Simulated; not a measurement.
Reactions of `CO[Si](C)(N)F`.

Gas-phase electronic energies from the program, PBE0-D4/def2-TZVP geometries. CCSD(T)/CBS adds triple-zeta CCSD(T) − MP2 to the extrapolated MP2 energy (def2 sets, frozen cores). This one scheme is used for every species. Triplets are unrestricted, without spin–orbit coupling. For Ge outer-core shells are correlated without core-valence functions, which leaves a few kJ/mol of doubt a bond. Scalar relativity is left out up to krypton. One conformer a species, not always the lowest.

Task: Order these by ΔE at CCSD(T)/CBS, lowest first. (Best estimate.)
A. `CO[Si](C)(N)F` → `[CH2]` (triplet) + `C[Si](N)(O)F`
B. `CO[Si](C)(N)F` + H₂ → `CO[SiH](C)F` + NH₃
C. `CO[Si](C)(N)F` + `C1N[SiH2]1` → `CN1C[SiH2]1` + `C[Si](N)(O)F`
D. `CO[Si](C)(N)F` + `[F][Ge][SH]` → `C[S][Ge][F]` + `C[Si](N)(O)F`
E. `CO[Si](C)(N)F` + `F[SiH2]P` → `C[SiH](F)P` + `CO[SiH](N)F`

Result: D (-0.48 eV), C (-0.31 eV), E (0.00 eV), B (+0.53 eV), A (+3.92 eV).

Largest T1 diagnostic: 0.015, for `[F][Ge][SH]`.

Wall-clock times of runs on species here: PBE0-D4/def2-TZVP vibrational analysis (12 runs), 0.15 s to 2.9 min each. They ran on 2 to 4 threads of various AMD EPYC, Arm Neoverse and Intel Xeon processors (where recorded). Some shared hosts; development build.
